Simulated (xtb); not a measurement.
xtb input (GFN1-xTB):

```bash
xtb mol.xyz --gfn 1 --sp --chrg -1 --uhf 0
```
mol.xyz:
```
3

Si     1.46928937    -0.47631044    -0.20572601
O      1.74412362    -0.07825542    -1.66767646
Br    -0.98637257     0.20841113     0.46347359
```

Output:

```
           -------------------------------------------------
          |                Calculation Setup                |
           -------------------------------------------------

           -------------------------------------------------
          |                 G F N 1 - x T B                 |
           -------------------------------------------------

        Reference                      10.1021/acs.jctc.7b00118
      * Hamiltonian:
        H0-scaling (s, p, d)           1.850000    2.250000    2.000000
        zeta-weighting                 0.000000
      * Dispersion:
        s8                             2.400000
        a1                             0.630000
        a2                             5.000000
        s9                             0.000000
      * Repulsion:
        kExp                           1.500000
        rExp                           1.000000
      * Coulomb:
        alpha                          2.000000
        third order                    atomic
        anisotropic                    false
      * Halogen bond correction:
        rad-scale                      1.300000
        damping                        0.440000

          ...................................................
          :                      SETUP                      :
          :.................................................:
          :  # basis functions                  24          :
          :  # atomic orbitals                  22          :
          :  # shells                            8          :
          :  # electrons                        18          :
          :  # halogen bonds                     1          :
          :  max. iterations                   250          :
          :  Hamiltonian                  GFN1-xTB          :
          :  restarted?                      false          :
          :  GBSA solvation                  false          :
          :  PC potential                    false          :
          :  electronic temp.          300.0000000     K    :
          :  accuracy                    1.0000000          :
          :  -> integral cutoff          0.2500000E+02      :
          :  -> integral neglect         0.1000000E-07      :
          :  -> SCF convergence          0.1000000E-05 Eh   :
          :  -> wf. convergence          0.2000000E-04 e    :
          :  Broyden damping             0.4000000          :
          :  net charge                         -1          :
          :  unpaired electrons                  0          :
          ...................................................

 iter      E             dE          RMSdq      gap      omega  full diag
   1     -9.6581696 -0.965817E+01  0.248E+01    0.24       0.0  T
   2     18.5734296  0.282316E+02  0.473E+01    0.00       1.0  T
   3    -10.6903289 -0.292638E+02  0.104E+01    2.37       1.0  T
   4    -10.7187992 -0.284703E-01  0.891E+00    2.90       1.0  T
   5    -10.6946239  0.241754E-01  0.415E+00    2.74       1.0  T
   6    -10.4727265  0.221897E+00  0.163E+01    1.88       1.0  T
   7    -10.7016997 -0.228973E+00  0.566E+00    2.43       1.0  T
   8    -10.7284669 -0.267672E-01  0.292E+00    2.67       1.0  T
   9    -10.7374878 -0.902088E-02  0.184E+00    2.71       1.0  T
  10    -10.7410586 -0.357079E-02  0.118E+00    2.74       1.0  T
  11    -10.7420034 -0.944762E-03  0.923E-01    2.75       1.0  T
  12    -10.7433484 -0.134502E-02  0.320E-01    2.77       1.0  T
  13    -10.7435223 -0.173884E-03  0.524E-02    2.78       1.1  T
  14    -10.7435274 -0.519093E-05  0.207E-02    2.78       2.8  T
  15    -10.7435277 -0.211598E-06  0.243E-02    2.78       2.4  T
  16    -10.7435286 -0.907728E-06  0.107E-02    2.78       5.4  T
  17    -10.7435287 -0.142586E-06  0.217E-03    2.78      26.6  T
  18    -10.7435287 -0.988128E-08  0.229E-04    2.78     252.1  T
  19    -10.7435287 -0.123025E-09  0.478E-05    2.78    1208.8  T
  20    -10.7435287 -0.720135E-11  0.377E-06    2.78   15311.2  T

   *** convergence criteria satisfied after 20 iterations ***

         #    Occupation            Energy/Eh            Energy/eV
      -------------------------------------------------------------
         1        2.0000           -0.4542920             -12.3619
       ...           ...                  ...                  ...
         3        2.0000           -0.2714258              -7.3859
         4        2.0000           -0.2484568              -6.7609
         5        2.0000           -0.2474029              -6.7322
         6        2.0000           -0.1931365              -5.2555
         7        2.0000           -0.1433528              -3.9008
         8        2.0000           -0.1407848              -3.8309
         9        2.0000           -0.1174700              -3.1965 (HOMO)
        10                         -0.0152630              -0.4153 (LUMO)
        11                          0.0403543               1.0981
        12                          0.1352667               3.6808
        13                          0.1941397               5.2828
        14                          0.2100160               5.7148
       ...                                ...                  ...
        22                          1.4396094              39.1738
      -------------------------------------------------------------
                  HL-Gap            0.1022070 Eh            2.7812 eV
             Fermi-level           -0.0663665 Eh           -1.8059 eV

 SCC (total)                   0 d,  0 h,  0 min,  0.004 sec
 SCC setup                      ...        0 min,  0.000 sec (  2.637%)
 Dispersion                     ...        0 min,  0.000 sec (  1.129%)
 classical contributions        ...        0 min,  0.000 sec (  0.693%)
 integral evaluation            ...        0 min,  0.001 sec ( 17.715%)
 iterations                     ...        0 min,  0.002 sec ( 55.532%)
 molecular gradient             ...        0 min,  0.001 sec ( 19.438%)
 printout                       ...        0 min,  0.000 sec (  2.604%)

         :::::::::::::::::::::::::::::::::::::::::::::::::::::
         ::                     SUMMARY                     ::
         :::::::::::::::::::::::::::::::::::::::::::::::::::::
         :: total energy             -10.711276085031 Eh    ::
         :: gradient norm              0.041923318162 Eh/a0 ::
         :: HOMO-LUMO gap              2.781195155231 eV    ::
         ::.................................................::
         :: SCC energy               -10.743528716234 Eh    ::
         :: -> electrostatic           0.215170829122 Eh    ::
         :: repulsion energy           0.033099284832 Eh    ::
         :: dispersion energy         -0.000846653619 Eh    ::
         :: halogen bond corr.        -0.000000000011 Eh    ::
         :: add. restraining           0.000000000000 Eh    ::
         :: total charge              -1.000000000000 e     ::
         :::::::::::::::::::::::::::::::::::::::::::::::::::::

           -------------------------------------------------
          |                Property Printout                |
           -------------------------------------------------

    * Orbital Energies and Occupations

         #    Occupation            Energy/Eh            Energy/eV
      -------------------------------------------------------------
         1        2.0000           -0.4542920             -12.3619
         2        2.0000           -0.3871479             -10.5348
         3        2.0000           -0.2714258              -7.3859
         4        2.0000           -0.2484568              -6.7609
         5        2.0000           -0.2474029              -6.7322
         6        2.0000           -0.1931365              -5.2555
Note: The following floating-point exceptions are signalling: IEEE_DENORMAL
normal termination of xtb
         7        2.0000           -0.1433528              -3.9008
         8        2.0000           -0.1407848              -3.8309
         9        2.0000           -0.1174700              -3.1965 (HOMO)
        10                         -0.0152630              -0.4153 (LUMO)
        11                          0.0403543               1.0981
        12                          0.1352667               3.6808
        13                          0.1941397               5.2828
        14                          0.2100160               5.7148
        15                          0.2145919               5.8393
        16                          0.2288870               6.2283
        17                          0.2522994               6.8654
        18                          0.3203717               8.7178
        19                          0.4237038              11.5296
        20                          0.4251734              11.5696
       ...                                ...                  ...
        22                          1.4396094              39.1738
      -------------------------------------------------------------
                  HL-Gap            0.1022070 Eh            2.7812 eV
             Fermi-level           -0.0663665 Eh           -1.8059 eV

  Mulliken/CM5 charges         n(s)   n(p)   n(d)
     1Si   -0.05272 -0.07185   1.703  1.694  0.656
     2O    -0.59171 -0.59467   1.709  4.883  0.000
     3Br   -0.35558 -0.33347   1.960  5.392  0.004

Wiberg/Mayer (AO) data.
largest (>0.10) Wiberg bond orders for each atom

 ---------------------------------------------------------------------------
     #   Z sym  total        # sym  WBO       # sym  WBO       # sym  WBO
 ---------------------------------------------------------------------------
     1  14 Si   3.195 --     2 O    2.152     3 Br   1.043
     2   8 O    2.189 --     1 Si   2.152
     3  35 Br   1.081 --     1 Si   1.043
 ---------------------------------------------------------------------------

Topologies differ in total number of bonds
Writing topology from bond orders to xtbtopo.mol

 dipole moment from electron density (au)
     X       Y       Z
  -1.3935   0.0035   1.5049  total (Debye):    5.213

           -------------------------------------------------
          | TOTAL ENERGY              -10.711276085031 Eh   |
          | GRADIENT NORM               0.041923318162 Eh/α |
          | HOMO-LUMO GAP               2.781195155231 eV   |
           -------------------------------------------------

------------------------------------------------------------------------
------------------------------------------------------------------------
 total:
 SCF:
```
